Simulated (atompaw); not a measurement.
# PBE PAW (atompaw) dataset for Ce (Z = 58), scalar-relativistic all-electron reference.

```json
{
 "Element": "Ce",
 "Generator": "atompaw 4.2.0.5",
 "Type": "PAW",
 "Functional": "PBE",
 "Relativity": "scalar-relativistic",
 "Frozen core": "[Kr] 4d10",
 "Valence charge": "12",
 "Reference configuration": "4f1 5s2 5p6 5d1 6s1.75 6p0 (charge +0.25)",
 "Partial waves": "5s (bound); 6s (bound); 5p (bound); 6p (bound, empty); 5d (bound); 5d channel at 4.6 Ry; 4f (bound); 4f channel at 4 Ry",
 "Local potential": "troulliermartins scheme with l = 4 at -0.5 Ry, radius 2.80 bohr",
 "Core correction": "smooth core density matched at 1.80 bohr",
 "Augmentation charge": "sinc compensation charge, radius 2.65 bohr; PAW radius 3.00 bohr; waves and projectors: bloechl"
}
```

Problem. Does the generator finish with these settings?

Solution. Yes, a potential is produced.

Problem. Estimate the cutoffs (Ry, on a coarse ladder) from which the occupation-weighted sum of valence levels, in a spherical-Bessel basis at the reference potential, stays within 10 and 1 mRy of its value at 400 Ry.

Solution. 25 Ry and 30 Ry.

Problem. What does a ghost test show?

Solution. No extra level below or beside the all-electron valence levels (s, p, d, f tested).

Problem. Is the overlap operator S = 1 + Σ q|β⟩⟨β| positive definite (Bessel basis up to 400 Ry)?

Solution. Yes: its lowest eigenvalue is 0.46 (s channel).

Problem. Which valence shell sets the plane-wave cutoff?

Solution. 4f: its level needs 30 Ry to come within 1 mRy, against 21 Ry for 5s.

The atompaw run behind this took 9 s of wall time on one thread (processor not recorded).
